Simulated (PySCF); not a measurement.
Isomers of C6H11OPS, mass 162.027 u with the commonest isotopes. Computed with PySCF 2.14.0, PBE0-D3(BJ)/def2-SVP geometry optimisation, gas phase. One conformer each, none proved a minimum here; rigid rotors.

Question: Order these by rotational constant C, smallest first.
A. `[CH3:1][S:2][CH2:3][P:4]1(=[O:5])[C:6]([CH3:7])=[C:8]1[CH3:9]` with C1–S2–C3–P4 46°, S2–C3–P4–O5 41°
B. `[CH3:1][C:2](=[O:3])[P:4]1[CH2:5][CH2:6][S:7][CH2:8][CH2:9]1` with C1–C2–P4–C5 -53°, C2–P4–C5–C6 -161°, P4–C5–C6–S7 69°, C5–C6–S7–C8 -62°, C6–S7–C8–C9 61°
C. `[CH3:1]/[CH:2]=[CH:3]/[P@H:4](=[S:5])[CH2:6][C:7]([CH3:8])=[O:9]` with C2–C3–P4–S5 1°, C3–P4–C6–C7 -167°, P4–C6–C7–C8 -94°

Answer: C (517.0 MHz), B (632.7 MHz), A (650.0 MHz).

Question: Order these by radius of gyration √(Σ m r²/M), largest first.
A. `[CH3:1]/[CH:2]=[CH:3]/[P@H:4](=[S:5])[CH2:6][C:7]([CH3:8])=[O:9]` with C2–C3–P4–S5 1°, C3–P4–C6–C7 -167°, P4–C6–C7–C8 -94°
B. `[CH3:1][S:2][CH2:3][P:4]1(=[O:5])[C:6]([CH3:7])=[C:8]1[CH3:9]` with C1–S2–C3–P4 46°, S2–C3–P4–O5 41°
C. `[CH3:1][O:2][C:3]1=[CH:4][CH2:5][P@@:6]([CH3:7])(=[S:8])[CH2:9]1` with C1–O2–C3–C4 -1°, C3–C4–C5–P6 17°, C4–C5–P6–C7 82°, C5–P6–C9–C3 22°, O2–C3–C9–P6 163°
D. `[CH3:1][C:2](=[O:3])[P:4]1[CH2:5][CH2:6][S:7][CH2:8][CH2:9]1` with C1–C2–P4–C5 -53°, C2–P4–C5–C6 -161°, P4–C5–C6–S7 69°, C5–C6–S7–C8 -62°, C6–S7–C8–C9 61°

Answer: A (2.520 Å), C (2.347 Å), B (2.315 Å), D (2.284 Å).

Question: Order these by dipole moment, smallest first.
A. `[CH3:1][O:2][C:3]1=[CH:4][CH2:5][P@@:6]([CH3:7])(=[S:8])[CH2:9]1` with C1–O2–C3–C4 -1°, C3–C4–C5–P6 17°, C4–C5–P6–C7 82°, C5–P6–C9–C3 22°, O2–C3–C9–P6 163°
B. `[CH3:1][S:2][CH2:3][P:4]1(=[O:5])[C:6]([CH3:7])=[C:8]1[CH3:9]` with C1–S2–C3–P4 46°, S2–C3–P4–O5 41°
C. `[CH3:1]/[CH:2]=[CH:3]/[P@H:4](=[S:5])[CH2:6][C:7]([CH3:8])=[O:9]` with C2–C3–P4–S5 1°, C3–P4–C6–C7 -167°, P4–C6–C7–C8 -94°
D. `[CH3:1][C:2](=[O:3])[P:4]1[CH2:5][CH2:6][S:7][CH2:8][CH2:9]1` with C1–C2–P4–C5 -53°, C2–P4–C5–C6 -161°, P4–C5–C6–S7 69°, C5–C6–S7–C8 -62°, C6–S7–C8–C9 61°

Answer: D (2.25 D), C (4.53 D), B (5.09 D), A (5.57 D).

```json
{"SMILES": "CSCP1(=O)C(C)=C1C", "point group": "C1", "Ia (u·Å²)": "261.40", "Ib (u·Å²)": "697.29", "Ic (u·Å²)": "777.46", "κ": "-0.88", "μa (D)": "3.20", "μb (D)": "2.17", "μc (D)": "3.31"}
{"SMILES": "C/C=C/[P@H](=S)CC(C)=O", "point group": "C1", "Ia (u·Å²)": "237.27", "Ib (u·Å²)": "842.97", "Ic (u·Å²)": "977.44", "κ": "-0.90", "μa (D)": "2.96", "μb (D)": "2.69", "μc (D)": "2.12"}
{"SMILES": "CC(=O)P1CCSCC1", "point group": "C1", "Ia (u·Å²)": "216.19", "Ib (u·Å²)": "674.88", "Ic (u·Å²)": "798.74", "κ": "-0.86", "μa (D)": "0.00", "μb (D)": "2.19", "μc (D)": "0.53"}
{"SMILES": "COC1=CC[P@@](C)(=S)C1", "point group": "C1", "Ia (u·Å²)": "180.99", "Ib (u·Å²)": "796.04", "Ic (u·Å²)": "807.63", "κ": "-0.99", "μa (D)": "5.06", "μb (D)": "1.92", "μc (D)": "1.29"}
```

Time and hardware: 4 timed runs behind this (PBE0-D3(BJ)/def2-SVP geometry optimisation; inputs of 20 atoms) took 2.2 to 7.3 min of wall time each, on one thread of Arm Neoverse N1 or Arm Neoverse V2 (where recorded). Some hosts were shared, so the times are rough.
